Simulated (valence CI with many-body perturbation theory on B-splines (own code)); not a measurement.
Results of a calculation; reference values are marked as such.
# Energy levels of No87+

Level of theory: valence CI with perturbative core correlation (CI+MBPT): five valence electrons over a frozen Dirac-Fock core [Ne], a basis of 9 s, 9 p, 8 d, 6 f, 3 g, 1 h functions for each j, with the one-electron correlation potential Σ1, the two-electron term Σ2, the three-electron term Σ3, Breit, model QED; selected CI, second order for the rest (own B-spline code, finite nucleus).

The last digits are not significant, and no measured levels were compared; by estimate large intervals hold to a few tenths of a per cent, small ones and those within an open d or f shell to about a per cent. Among the levels kept, up to 620 cm⁻¹ of a level comes from second order outside the variational space, and about a tenth of that is noise between levels of different J, which matters for small intervals.

Levels 1 to 45 of 53, with energies above the lowest level, (3s^2 3p1/2^2 3p3/2) J=3/2. "Leading %" is the weight of the configuration and term that name the level; weights of strongly mixed levels are sums over their largest components and can fall short. In the jj column 3d3/2^4 stands for four electrons in 3d with j = 3/2.

```
No.  Configuration  Term    J  E (eV)  Leading %                      Leading jj      g
  1         3s²3p³   ²P°  3/2     0.0         49      3s^2 3p1/2^2 3p3/2 (100 %)  1.312
  2       3s²3p²3d    ²D  3/2   349.3         43      3s^2 3p1/2^2 3d3/2 (100 %)  0.769
  3       3s²3p²3d    ²D  5/2   726.4         37      3s^2 3p1/2^2 3d5/2 (100 %)  1.176
  4         3s²3p³   ⁴S°  3/2  1753.1         55      3s^2 3p1/2 3p3/2^2 (100 %)  1.442
  5         3s²3p³   ²D°  5/2  1768.7        100      3s^2 3p1/2 3p3/2^2 (100 %)  1.170
  6         3s²3p³   ²P°  1/2  1792.9        100      3s^2 3p1/2 3p3/2^2 (100 %)  0.624
  7          3s3p⁴    ⁴P  5/2  2053.7         63       3s 3p1/2^2 3p3/2^2 (92 %)  1.418
  8       3s²3p²3d    ⁴F  3/2  2083.9         23   3s^2 3p1/2 3p3/2 3d3/2 (61 %)  1.077
  9       3s²3p²3d    ⁴F  5/2  2095.5         47   3s^2 3p1/2 3p3/2 3d3/2 (97 %)  0.956
 10          3s3p⁴    ²S  1/2  2095.9         34       3s 3p1/2^2 3p3/2^2 (51 %)  1.267
 11       3s²3p²3d    ⁴D  1/2  2104.0         52   3s^2 3p1/2 3p3/2 3d3/2 (74 %)  0.868
 12       3s²3p²3d    ⁴D  3/2  2106.6         23   3s^2 3p1/2 3p3/2 3d3/2 (76 %)  0.940
 13       3s²3p²3d    ²G  7/2  2112.2         58  3s^2 3p1/2 3p3/2 3d3/2 (100 %)  0.988
 14       3s²3p²3d    ²D  5/2  2163.3         37   3s^2 3p1/2 3p3/2 3d3/2 (95 %)  1.125
 15       3s²3p²3d    ²P  1/2  2186.3         32   3s^2 3p1/2 3p3/2 3d3/2 (78 %)  1.664
 16       3s²3p²3d    ²D  3/2  2193.6         22   3s^2 3p1/2 3p3/2 3d3/2 (62 %)  1.185
 17        3s3p³3d   ⁴D°  5/2  2398.1         28   3s 3p1/2^2 3p3/2 3d3/2 (97 %)  1.216
 18        3s3p³3d   ⁴D°  3/2  2400.5         29   3s 3p1/2^2 3p3/2 3d3/2 (96 %)  1.183
 19        3s3p³3d   ⁴P°  1/2  2405.7         47   3s 3p1/2^2 3p3/2 3d3/2 (99 %)  2.224
 20        3s3p³3d   ²F°  7/2  2415.5         28   3s 3p1/2^2 3p3/2 3d3/2 (99 %)  1.189
 21        3s3p³3d   ²D°  3/2  2437.5         19   3s 3p1/2^2 3p3/2 3d3/2 (79 %)  1.011
 22       3s²3p3d²   ⁴G°  5/2  2440.4         31       3s^2 3p1/2 3d3/2^2 (62 %)  0.794
 23       3s²3p²3d    ⁴D  7/2  2451.8         48  3s^2 3p1/2 3p3/2 3d5/2 (100 %)  1.289
 24        3s3p³3d   ⁴D°  1/2  2457.6         36   3s 3p1/2^2 3p3/2 3d3/2 (78 %)  0.535
 25       3s²3p²3d    ²G  9/2  2469.4         65  3s^2 3p1/2 3p3/2 3d5/2 (100 %)  1.160
 26       3s²3p²3d    ²P  3/2  2473.0         48   3s^2 3p1/2 3p3/2 3d5/2 (99 %)  1.300
 27       3s²3p²3d    ²F  5/2  2478.2         41  3s^2 3p1/2 3p3/2 3d5/2 (100 %)  1.086
 28        3s3p³3d   ²F°  5/2  2481.6         19   3s 3p1/2^2 3p3/2 3d3/2 (64 %)  0.862
 29       3s²3p²3d    ⁴P  5/2  2500.8         41   3s^2 3p1/2 3p3/2 3d5/2 (98 %)  1.283
 30       3s²3p²3d    ²F  7/2  2507.0         69   3s^2 3p1/2 3p3/2 3d5/2 (99 %)  1.123
 31       3s²3p²3d    ²D  3/2  2520.8         59  3s^2 3p1/2 3p3/2 3d5/2 (100 %)  0.925
 32       3s²3p²3d    ²P  1/2  2524.4         54   3s^2 3p1/2 3p3/2 3d5/2 (99 %)  1.214
 33       3s²3p3d²   ²P°  1/2  2540.9         39       3s^2 3p1/2 3d3/2^2 (78 %)  0.623
 34       3s²3p3d²   ²D°  3/2  2550.0         33       3s^2 3p1/2 3d3/2^2 (77 %)  0.805
 35        3s3p³3d   ⁴F°  9/2  2751.6         51   3s 3p1/2^2 3p3/2 3d5/2 (99 %)  1.311
 36       3s3p²3d²    ⁴F  3/2  2758.9         44      3s 3p1/2^2 3d3/2^2 (100 %)  0.498
 37       3s3p²3d²    ⁴F  5/2  2774.9         22       3s 3p1/2^2 3d3/2^2 (99 %)  1.021
 38        3s3p³3d   ²D°  5/2  2779.3         29   3s 3p1/2^2 3p3/2 3d5/2 (97 %)  1.340
 39        3s3p³3d   ⁴D°  7/2  2789.4         33   3s 3p1/2^2 3p3/2 3d5/2 (94 %)  1.257
 40        3s3p³3d   ²D°  3/2  2796.3         35   3s 3p1/2^2 3p3/2 3d5/2 (93 %)  1.100
 41        3s3p³3d   ²F°  7/2  2808.2         24   3s 3p1/2^2 3p3/2 3d5/2 (76 %)  1.149
 42       3s3p²3d²    ⁴P  1/2  2808.4         42       3s 3p1/2^2 3d3/2^2 (99 %)  2.078
 43       3s²3p3d²   ⁴F°  5/2  2822.3         24   3s^2 3p1/2 3d3/2 3d5/2 (69 %)  1.083
 44       3s²3p3d²   ⁴G°  7/2  2824.7         45   3s^2 3p1/2 3d3/2 3d5/2 (91 %)  1.019
 45        3s3p³3d   ²P°  1/2  2829.4         41   3s 3p1/2^2 3p3/2 3d5/2 (86 %)  0.866
```

The ionisation energy to 3s²3p² ³P0 of the next ion comes out as 12979 eV (NIST: 12980 ± 250 eV (theoretical)). All 53 levels together are meant to be complete up to 2946.0 eV.

Cost: the run behind this took 2.7 min of wall time on one thread of Intel Xeon 6975P-C (Granite Rapids). The host was shared, so the time is rough.
